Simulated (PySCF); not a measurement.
Ranking problems on computed properties.

Each SMILES stands for a single optimised conformer of the isolated species, non-relativistic unless stated; the electronic structure was computed with PySCF and density fitting.

Dipoles, sizes and rotational constants follow the conformer. The torsions of the flexible species, by atom-mapped SMILES:
- `[F:1][C:2]([F:3])([F:4])[c:5]1[cH:6][o:7][cH:8][cH:9][c:10]1=[S:11]`: F1–C2–C5–C6 119°
- `[H]/[N:4]=[CH:3]/[C:2](=[CH2:1])[CH:5]=[C:6]([CH3:7])[CH3:8]`: C1–C2–C3–N4 175°, C1–C2–C5–C6 39°
- `[CH3:1][C@H:2]1[O:3][CH2:4][CH:5]=[C:6]1[CH2:7][F:8]`: C5–C6–C7–F8 -5°
- `[CH3:1][CH2:2]/[CH:3]=[P:4]\[C:5]([F:6])([F:7])[C:8]([F:9])([F:10])[F:11]`: C1–C2–C3–P4 152°, C3–P4–C5–F6 55°, P4–C5–C8–F9 178°
- `[CH3:1][c:2]1[p:3][p:4][c:5]([CH:6]([CH3:7])[CH3:8])[p-:9]1`: P4–C5–C6–C7 -117°
- `[CH3:1][C@@H:2]1[C@H:3]([C:4]([F:5])([F:6])[F:7])[C@H:8]1[S:9](=[O:10])(=[O:11])[O-:12]`: C2–C3–C4–F5 63°, C3–C8–S9–O10 148°
- `[CH2:1][C:2](=[O:3])[O:4][c:5]1[n:6][cH:7][n:8][nH:9]1`: C1–C2–O4–C5 180°, C2–O4–C5–N6 180°
- `[CH3:1][O:2][c:3]1[n:4][n:5][s:6][c:7]1[C:8]([F:9])([F:10])[F:11]`: C1–O2–C3–N4 0°, S6–C7–C8–F9 120°

The conformers of `C=C[C@@H]1[SiH2]SCS[C@@H]1F` aren't listed.

Problem. Rank by dipole moment, highest first (PBE0/pcSseg-1 at GFN2-xTB geometries).
A. `FC(F)(F)c1coccc1=S`
B. `CC/C=P\C(F)(F)C(F)(F)F`
C. `[H]/N=C/C(=C)C=C(C)C`
D. `C[C@H]1OCC=C1CF`
E. `FC1=NC=CC=N1`

Solution. A (5.34 D), E (3.93 D), B (2.86 D), C (1.48 D), D (0.89 D).

Problem. By how much do the two ends of that ranking differ?

Solution. By 4.45 D, between `FC(F)(F)c1coccc1=S` and `C[C@H]1OCC=C1CF`.

Problem. Rank by smallest rotational constant, highest first (GFN2-xTB).
A. `C[C@H]1OCC=C1CF`
B. `[CH2]C(=O)Oc1ncn[nH]1` [radical]
C. `C[C@@H]1[C@H](C(F)(F)F)[C@H]1S(=O)(=O)[O-]`
D. `p1c(C(C)C)[p-]c(p1)C`

Solution. A (1.151 GHz), B (0.943 GHz), D (0.589 GHz), C (0.457 GHz).

Problem. Rank by HOMO energy, lowest first (PBE0/pcSseg-1 at GFN2-xTB geometries).
A. `C[C@H]1OCC=C1CF`
B. `COC1=C(C(F)(F)F)SN=N1`
C. `C=C[C@@H]1[SiH2]SCS[C@@H]1F`
D. `Fc1ncccn1`

Solution. D (-7.90 eV), B (-7.69 eV), A (-6.85 eV), C (-6.68 eV).

Problem. By how much do the two ends of that ranking differ?

Solution. By 1.22 eV, between `C=C[C@@H]1[SiH2]SCS[C@@H]1F` and `Fc1ncccn1`.

Problem. Rank by HOMO–LUMO gap, highest first (PBE0/pcSseg-1 at GFN2-xTB geometries).
A. `[H]/N=C/C(=C)C=C(C)C`
B. `CC/C=P\C(F)(F)C(F)(F)F`
C. `C=C[C@@H]1[SiH2]SCS[C@@H]1F`
D. `FC(F)(F)C1=COC=CC1=S`

Solution. C (6.14 eV), B (5.63 eV), A (5.33 eV), D (3.91 eV).

Problem. By how much do the two ends of that ranking differ?

Solution. By 2.23 eV, between `C=C[C@@H]1[SiH2]SCS[C@@H]1F` and `FC(F)(F)c1coccc1=S`.

Time and hardware: 10 timed runs behind this (inputs of 10 to 19 atoms) took 10 s to 2.6 min of wall time each (median 59 s), on one thread of various AMD EPYC, Arm Neoverse and Intel Xeon processors (where recorded). Some hosts were shared, so the times are rough.
